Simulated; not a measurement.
W+, 73 electrons, occupied as [Kr] 4d10 4f14 5s2 5p4 5d4 6s1 5f2 (not the ground configuration). Calculated with a radial shooting solver on a logarithmic mesh with Libxc functionals: scalar-relativistic Kohn-Sham, LDA (Slater exchange, Perdew-Wang correlation), spin-polarised, spherical densities, point nucleus; open shells are filled with parallel spins first (spin-orbit coupling, left out, can overturn this in heavy ions).

Local quantities along the radius. ELF = 1/(1 + alpha^2) is the electron localisation function; alpha = (tau - tau_W)/tau_unif compares the Pauli kinetic energy density with that of the uniform gas (summed over spins); 4 pi r^2 rho is in e/bohr; -r V(r) is the screened charge that the Kohn-Sham potential of spin up presents (atomic units). tau is taken from the large components.

r (bohr)	ELF	alpha	4 pi r^2 rho	-r V(r)
0.001109	0.999	0.02364	9.022	73.50
0.001539	0.999	0.02582	14.69	73.30
0.002119	0.999	0.02946	23.08	73.03
0.002942	0.999	0.03586	35.44	72.65
0.004052	0.998	0.04692	51.45	72.14
0.005625	0.995	0.06850	70.71	71.43
0.007808	0.987	0.1143	89.05	70.47
0.01075	0.954	0.2200	100.0	69.25
0.01493	0.801	0.4990	99.32	67.60
0.02072	0.454	1.096	91.21	65.48
0.02854	0.338	1.399	92.93	62.87
0.03961	0.571	0.8659	115.9	59.53
0.05499	0.742	0.5890	136.1	55.44
0.07573	0.566	0.8753	121.3	50.72
0.1051	0.349	1.365	104.9	45.13
0.1448	0.636	0.7562	122.4	39.08
0.201	0.660	0.7176	104.8	32.51
0.279	0.267	1.659	64.80	25.84
0.3842	0.614	0.7934	74.36	19.48
0.5334	0.672	0.6986	61.63	13.74
0.7404	0.373	1.298	28.78	9.533
1.02	0.439	1.131	15.54	6.771
1.415	0.545	0.9144	8.287	4.869
1.965	0.401	1.221	3.377	3.633
2.706	0.244	1.761	1.294	2.847
3.756	0.051	4.335	0.5286	2.302
5.173	0.041	4.806	0.3678	2.007
7.181	0.035	5.286	0.2183	1.790
9.968	0.009	10.55	0.05560	1.538
13.73	0.000	46.45	0.004367	1.270

On this mesh the ELF has minima near r = 0.029, 0.11, 0.28, 0.87 bohr, which separate the shells, and maxima near 0.055 (0.74), 0.17 (0.72), 0.45 (0.71), 1.4 (0.54).

The calculation behind this took 0.31 s of wall time on one thread (processor not recorded).
